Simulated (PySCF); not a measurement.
Polarisability and C₆ of At⁺ (astatine, charge +1)

[Xe] 4f14 5d10 6s2 6p4, high-spin 3P determinant. Calculation: PySCF 2.14, in def2-QZVPPD with the def2 core potential (60 electrons) (8s7p5d4f1g, 91 functions); scalar relativity through the core potential. Coupled (time-dependent) response in atomic units; α is the mean over directions.

```
method  mean α (bohr³)         α xx, yy, zz  C₆ (like pair)  S(−4)
 B97-3           24.14  23.07, 26.27, 23.07           242.2  104.3
```

S(−4) is the Cauchy moment in α(ω) = α(0) + S(−4) ω² + …

Spin-orbit coupling is absent.

α(iu) at B97-3:

```tsv
u (hartree)	α(iu) (bohr³)
0	24.14
0.0500	23.88
0.100	23.15
0.200	20.71
0.300	17.78
0.500	12.66
0.750	8.569
1.00	6.200
1.50	3.799
2.00	2.644
3.00	1.538
5.00	0.7144
```

For an ion, C₆ is the dispersion term alone; charge-induced terms of lower order in 1/R come first.

The components differ because the open shell of this determinant is not spherical; for a pure term their mean is the scalar polarisability.

Energies and moments cover only the electrons outside the core potential. Spin-orbit coupling is strong in this species (close to jj coupling), so the high-spin LS determinant is a model state, not a physical level.
